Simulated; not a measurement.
Valence configurations of Md (all share [Rn]). Calculated with a radial shooting solver on a logarithmic mesh with Libxc functionals: non-relativistic Kohn-Sham, PBE, spin-polarised, spherical densities, point nucleus; open shells are filled with parallel spins first (spin-orbit coupling, left out, can overturn this in heavy ions); relativity is left out, which matters for an element this heavy. Energies are relative to 5f13 7s2; eigenvalues in eV for spin up.

[
 {"valence": "5f13 7s2", "E (eV)": "0.000", "moment (Bohr magnetons)": "1", "e(5f)": "-15.206", "e(6d)": "-", "e(7p)": "-", "e(7s)": "-3.373"},
 {"valence": "5f12 6d1 7s2", "E (eV)": "14.268", "moment (Bohr magnetons)": "3", "e(5f)": "-21.132", "e(6d)": "-3.666", "e(7p)": "-", "e(7s)": "-3.850"},
 {"valence": "5f11 6d2 7s2", "E (eV)": "32.148", "moment (Bohr magnetons)": "5", "e(5f)": "-26.852", "e(6d)": "-4.998", "e(7p)": "-", "e(7s)": "-4.158"},
 {"valence": "5f14 7s1", "E (eV)": "-8.211", "moment (Bohr magnetons)": "1", "e(5f)": "-7.168", "e(6d)": "-", "e(7p)": "-", "e(7s)": "-2.391"},
 {"valence": "5f12.5 7s2 7p0.5", "E (eV)": "7.548", "moment (Bohr magnetons)": "2", "e(5f)": "-19.882", "e(6d)": "-", "e(7p)": "-1.965", "e(7s)": "-4.302"},
 {"valence": "5f13 6d2", "E (eV)": "2.621", "moment (Bohr magnetons)": "3", "e(5f)": "-12.415", "e(6d)": "-1.057", "e(7p)": "-", "e(7s)": "-"},
 {"valence": "5f12 6d2 7s1", "E (eV)": "14.024", "moment (Bohr magnetons)": "5", "e(5f)": "-18.935", "e(6d)": "-2.599", "e(7p)": "-", "e(7s)": "-3.440"},
 {"valence": "5f11 7s2 7p2", "E (eV)": "41.560", "moment (Bohr magnetons)": "5", "e(5f)": "-34.015", "e(6d)": "-", "e(7p)": "-3.502", "e(7s)": "-6.727"},
 {"valence": "5f11 6d3 7s1", "E (eV)": "30.708", "moment (Bohr magnetons)": "7", "e(5f)": "-24.343", "e(6d)": "-3.601", "e(7p)": "-", "e(7s)": "-3.607"},
 {"valence": "5f11 6d3.5 7s0.5", "E (eV)": "30.781", "moment (Bohr magnetons)": "7", "e(5f)": "-23.291", "e(6d)": "-2.944", "e(7p)": "-", "e(7s)": "-3.227"}
]

NIST lists [Rn] 5f13 7s2 as the ground configuration; this level of theory puts 5f14 7s1 lower, by 8.211 eV. The energies are those of spherical high-spin densities, not of single terms. Relativity is left out, which favours d and f over s occupation in heavy atoms.

Run times: 10 timed runs behind this needed 0.25 to 0.42 s of wall time each (median 0.28 s), on one thread (processor not recorded).
